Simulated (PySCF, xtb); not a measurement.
B(H)3(CO) (CH₃BO), SMILES B.[C-]#[O+] (of its parts, which are bonded in the computed structure), neutral, multiplicity 1.

xtb with GFN2-xTB at its own geometry gives an orbital gap of 3.89 eV and a dipole moment of 0.33 D.

Coordinates come from a PBE-D3(BJ)/def2-TZVP optimisation. The isomer is the one that the SMILES or the coordinates give; other isomers of the formula were not compared.

Q: What does PBE0/def2-TZVPD in PySCF give? (An estimate is asked for; the answer gives what the named calculation found.)

A: gap 8.05 eV (levels -9.60 and -1.54 eV), dipole 1.21 D.
